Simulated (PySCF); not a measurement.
# Computed properties of Ga(H)(OH)2(OH2) (GaH₅O₃), SMILES O.[OH][GaH][OH] (of its parts, which are bonded in the computed structure), neutral, multiplicity 1

Ga(H)(OH)2(OH2) (GaH5O3), SMILES O.[GaH]([OH])[OH] (of its parts, which are bonded in the computed structure), neutral, multiplicity 1. Coordinates come from a PBE0-D3(BJ)/def2-SVP optimisation. The structure was generated by enumeration; whether it is a known compound was not checked. Other conformers were not sampled. All values are computed for the isolated molecule unless a solvent is named; none is compared with measurement here.

**Structure.** The optimised structure has Cs symmetry. All 21 harmonic modes at PBE0-D3(BJ)/def2-SVP (PySCF) are real, so it is a minimum.

**Vibrations.** The strongest infrared lines (harmonic, unscaled, degenerate partners summed) lie at 719 cm⁻¹ (462 km/mol, H 84 %, O 14 %), 595 cm⁻¹ (228 km/mol, H 92 %), 3769 cm⁻¹ (202 km/mol, H 93 %). The softest mode is at 55 cm⁻¹ and the zero-point energy is 37.3 kcal/mol.

**Electronic structure.** B3LYP/def2-TZVP (PySCF) places the frontier levels at -7.97 and -0.08 eV, a gap of 7.89 eV, and gives a dipole moment of 0.97 D and a mean polarisability of 41.3 bohr³. PBE/def2-TZVP (PySCF) at the same geometry gives -6.55 and -0.61 eV, so its gap is 1.95 eV narrower. An orbital gap is neither the optical nor the fundamental gap.

**Excitations.** TDDFT-B3LYP/def2-SVPD (PySCF) has S1 at 6.55 eV (189 nm, f = 0.011, weak); the most intense of the 10 singlets computed lies at 6.70 eV (f = 0.08). T1 (TDA) is at 6.26 eV. TDDFT-PBE/def2-SVPD (PySCF) puts S1 at 5.81 eV. No vertical singlet excitation falls in the visible range (under 3.1 eV).

**NMR.** GIAO shifts at HF/pcSseg-1 (PySCF) (non-relativistic, atoms alike by connectivity averaged): ¹H from 1.2 to 5.0 ppm against TMS.
